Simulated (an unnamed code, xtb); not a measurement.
One start, two levels: VO2F, start shape: T-shaped, trans F/O.

```xyz
4

V      0.0159    -0.3800     0.3076
F      0.6586     0.9825     1.7417
O     -0.5874    -1.6588    -1.0384
O     -0.0871     1.0563    -1.0107
```
Charge 0, spin multiplicity 1.

With GFN2-xTB (xtb) the first stationary point (minimum) lies 125.0 kcal/mol below the start; the intended bonds are there, in a shape that is pyramidal, angles summing to 323°; point group Cs.

Q: What does PBE0-D3(BJ)/def2-TZVP, restricted as run in the unnamed code give from the same start?

A: The same connectivity: the first stationary point (minimum) lies 159.0 kcal/mol below the start; the intended bonds are there, in a shape that is pyramidal, angles summing to 349°; point group Cs.
Bonds (Å): V1–F2 1.755, V1–O3 1.570, V1–O4 1.570; angles (°): F2–V1–O3 119.1, F2–V1–O4 119.1, O3–V1–O4 110.7. The run left the plane of its flat start without a push: numerical noise or an electronic solution of lower symmetry broke it. Bonds are judged by distance (1.2 times the sum of covalent radii, 1.32 for bridging hydrogen, 1.5 where pieces are held stiffly; atoms across a flat four-ring of two O, N, S or halogen bridges, and doubly bridged s-block atoms, are not joined).
